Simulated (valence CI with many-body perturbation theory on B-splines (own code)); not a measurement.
A CI+MBPT run for Ds⁶⁺

Computed by valence CI with perturbative core correlation (CI+MBPT): four valence electrons over a frozen Dirac-Fock core [Rn] 5f14, radial functions for each j: 5 s, 5 p, 3 d, 3 f, with the one-electron correlation potential Σ1 (screened to all orders), the two-electron term Σ2, the three-electron term Σ3, Breit, model QED; selected single and double excitations, second order for the rest, scaled by the run's own slope (own B-spline code, finite nucleus).

Command, and the settings that its task file holds:

```sh
python run_cv.py task.json out
```

```
atom Ds  Z=110  mass_number=282  rms_radius_fm=6.0522
core [Rn] 5f14
valence 6d4
avg = 1
basis = S
breit = 1
cap = 10000
capref = 1200
cscale = 1
de = 0.0
dress = 0
eps = 2e-08
extrap = 1
h = 0.27
hh = 1
l2 = 3
lcore = 6
maxit = 60
n2 = 5
natural = 0
nlev = 21
nno = [2, 2, 1, 1, 0]
nroot = 26
nsp = [3, 3, 2, 2, 0]
pt2 = 1
qed = 1
rpa = 1
s1 = 1
s2 = 1
s3 = 1
screen = 1
tol = 2e-05
whole = 1
```

It took 110 s on 1 thread of Arm Neoverse N1, with other jobs on the host.

Log. The first blocks belong to the next ion, which gives the ionisation energy. Fields: 2J, parity (1 odd), roots, reference size, generating configurations, candidates as configurations/state functions, variational space P, stored matrix elements, Davidson steps; e2 is the range of second-order energies in hartree. The first line gives the box (bohr), its intervals, the orbitals and the steps of their self-consistent field. Window is the range of levels sought, series limit the energy at which the first omitted orbital would enter, core excitation an estimate of the first excitation out of the core, left out the lowest levels not solved, and shifts from estimates the range by which levels moved from their first estimate, all in cm⁻¹.

```
rmax 13.7 intervals 62 orbitals 27 references ['6d4', '6d3 7s', '6d2 7s2', '6d3 7p', '6d2 7s 7p'] scf 6 t 2.5
2J=3 par=0 roots 2 ref 36 generators 10 cand 838/1801 P 263/567 nnz 0 it 0
2J=3 par=0 roots 2 ref 36 generators 17 cand 946/1951 P 415/924 nnz 0 it 0
   second order: generators 26 cand 1100/2146 e2 -0.00000 -0.00000
reference levels 487, estimated 45, window 85229 1/cm; series limit 466673, core excitation 337404
2J=0 par=0 roots 4 ref 9 generators 9 cand 609/987 P 715/1191 nnz 0 it 0
2J=0 par=0 roots 4 ref 9 generators 21 cand 2247/4283 P 1077/1868 nnz 0 it 8
   second order: generators 58 cand 4706/8830 e2 -0.00001 -0.00000
2J=2 par=0 roots 5 ref 12 generators 8 cand 454/1438 P 644/2602 nnz 1.3e+06 it 3
2J=2 par=0 roots 5 ref 12 generators 29 cand 3588/16900 P 1004/4125 nnz 2.3e+06 it 5
   second order: generators 71 cand 5462/24990 e2 -0.00002 -0.00001
2J=4 par=0 roots 7 ref 21 generators 11 cand 620/2607 P 668/3529 nnz 2.3e+06 it 4
2J=4 par=0 roots 7 ref 21 generators 25 cand 2746/15687 P 1068/5608 nnz 4.4e+06 it 8
   second order: generators 65 cand 5211/33712 e2 -0.00002 -0.00001
2J=8 par=0 roots 6 ref 15 generators 8 cand 505/1938 P 612/3344 nnz 2.3e+06 it 3
2J=8 par=0 roots 6 ref 15 generators 26 cand 3114/20042 P 931/4926 nnz 3.7e+06 it 6
   second order: generators 62 cand 4703/31666 e2 -0.00002 -0.00001
2J=6 par=0 roots 5 ref 15 generators 7 cand 613/2661 P 546/3437 nnz 2.5e+06 it 3
2J=6 par=0 roots 5 ref 15 generators 21 cand 3222/22543 P 840/5222 nnz 4.3e+06 it 5
   second order: generators 57 cand 5348/37849 e2 -0.00002 -0.00001
2J=10 par=0 roots 3 ref 6 generators 5 cand 336/1191 P 535/2520 nnz 1.4e+06 it 3
2J=10 par=0 roots 3 ref 6 generators 16 cand 2271/12539 P 764/3622 nnz 2.2e+06 it 5
   second order: generators 48 cand 4312/25135 e2 -0.00002 -0.00001
2J=12 par=0 roots 2 ref 3 generators 3 cand 314/817 P 359/1386 nnz 0 it 3
2J=12 par=0 roots 2 ref 3 generators 9 cand 1590/9063 P 508/2000 nnz 0 it 4
   second order: generators 29 cand 3403/17008 e2 -0.00001 -0.00001
left out: unestimated 124902, estimated 94836, shifts from estimates -13 to 1
operators 16.6
```

The Davidson iterations converged. The settings are bad on purpose, so the numbers may not be properties of the ion.

No measured levels were compared; by estimate terms of the open shell hold to 2 to 4 % of their energy, and close levels can change places; different configurations can be misplaced against each other by 1,000 to 8,000 cm⁻¹. Only levels of the ground parity were solved; by the run's estimate the other parity begins above the list, which can be wrong where configurations are misplaced. The start configuration was taken from a lighter ion of the sequence.

| Item | Value |
| --- | --- |
| Valence energy | -15.62191 hartree |
| Ionisation energy | 83.586 eV |
| Reference configurations for the orbitals | 6d4, 6d3 7s, 6d2 7s2, 6d3 7p, 6d2 7s 7p |
| Radial orbitals | 27 |
| Box radius | 13.7 bohr |
| Largest variational space | 5608 |
| Lowest levels | (6d3/2^4) J=0 0.0, (6d3/2^3 6d5/2) J=1 19167, (6d3/2^3 6d5/2) J=2 29281, (6d3/2^3 6d5/2) J=4 32181, (6d3/2^3 6d5/2) J=3 33797, (6d3/2^2 6d5/2^2) J=0 47581, (6d3/2^2 6d5/2^2) J=2 [a] 50330, (6d3/2^2 6d5/2^2) J=4 [a] 50998, (6d3/2^2 6d5/2^2) J=3 [a] 52650, (6d3/2^2 6d5/2^2) J=1 55780, (6d3/2^2 6d5/2^2) J=5 57721, (6d3/2^2 6d5/2^2) J=6 61429, (6d3/2^2 6d5/2^2) J=2 [b] 61493, (6d3/2^2 6d5/2^2) J=3 [b] 63848 cm⁻¹ |

Levels are named by their leading jj configuration (3d3/2^4 stands for four electrons in 3d with j = 3/2), which in mixed levels can hold well under half, so a name can repeat and another be missing. Letters in brackets count levels of one name in rising energy.
